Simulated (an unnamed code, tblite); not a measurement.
Complexes of Cu with 10 d electrons: gap (eV) at several levels, gas phase, relaxed structures; the unnamed code, xTB through tblite. Names give formal oxidation states. The structures are stationary points that may keep the symmetry of their start. Remarks come from the PBE and PBE0 runs and from stability tests at other levels; not every state was tested.

| species | state | geometry | GFN1-xTB | GFN2-xTB | PBE-D4/def2-SVP | r2SCAN-D4/def2-TZVP | PBE0-D4/def2-SVP | PBE0-D4/def2-TZVP | remarks |
| --- | --- | --- | --- | --- | --- | --- | --- | --- | --- |
| Cu(amdMe)(C2H2) (C6H11CuN2) | singlet | r2SCAN-D4/def2-SVP | 2.71 | 3.03 | 2.58 | 2.88 | 4.63 | 4.63 | restricted SCF unstable in HF |
| Cu(nacnacMe)(PH3) (C7H16CuN2P) | singlet | r2SCAN-D4/def2-SVP | 2.79 | 2.65 | 3.08 | 3.35 | 4.84 | 4.83 | – |
| Cu(AsH3)Me (CH6AsCu) | singlet | B3LYP-D4/def2-SVP | 2.93 | 2.81 | 3.43 | 3.71 | 5.21 | 5.27 | – |
| Cu(C2H4)Me (C3H7Cu) | singlet | PBE-D4/def2-SVP | 1.90 | 1.73 | 2.45 | 2.70 | 4.39 | 4.38 | – |

Question: Estimate the rows for Cu(amdMe)(C2H4) (C6H13CuN2) (singlet, PBE-D4/def2-SVP geometry); [Cu(H2O)2]+ (CuO2H4⁺) (singlet, PBE0-D4/def2-TZVP geometry).

Answer: 
| species | state | geometry | GFN1-xTB | GFN2-xTB | PBE-D4/def2-SVP | r2SCAN-D4/def2-TZVP | PBE0-D4/def2-SVP | PBE0-D4/def2-TZVP | remarks |
| --- | --- | --- | --- | --- | --- | --- | --- | --- | --- |
| Cu(amdMe)(C2H4) (C6H13CuN2) | singlet | PBE-D4/def2-SVP | 2.38 | 2.56 | 2.60 | 2.91 | 4.62 | 4.61 | restricted SCF unstable in HF |
| [Cu(H2O)2]+ (CuO2H4⁺) | singlet | PBE0-D4/def2-TZVP | 4.70 | 7.20 | 3.76 | 4.36 | 6.55 | 6.61 | – |

The unnamed code was a development build.
